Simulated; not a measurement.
Q: Coherent X-ray form factor from a spherical all-electron density. All-electron calculation, scalar-relativistic Kohn-Sham, PBE, spin-polarised, spherical densities, finite nucleus; Fermi nuclear charge, rms radius of each element as measured or else 0.836 A^(1/3) + 0.57 fm. Program: a radial shooting solver on a logarithmic mesh with Libxc functionals.

| sin(theta)/lambda (1/angstrom) | f0 (electrons) |
|---|---|
| 0.05 | 106.530 |
| 0.1 | 102.720 |
| 0.15 | 97.756 |
| 0.2 | 92.527 |
| 0.25 | 87.439 |
| 0.3 | 82.617 |
| 0.4 | 73.854 |
| 0.5 | 66.281 |
| 0.6 | 59.852 |
| 0.8 | 49.866 |
| 1 | 42.671 |
| 1.25 | 36.144 |
| 1.5 | 31.153 |
| 2 | 23.313 |

The species is in the configuration that NIST lists as its ground one. Which atom or ion scatters so?

A: Neutral hassium, [Rn] 5f14 6d6 7s2. Extrapolating in s^2 from the first two rows gives f0(0) = 107.8, near the electron count 108; among species with that count, the fall with angle is slower the higher Z, and the table is that of Z = 108; from so few rows the species is fixed only to a neighbour or two.

Run time: the run behind this took 0.35 s on one thread (processor not recorded).
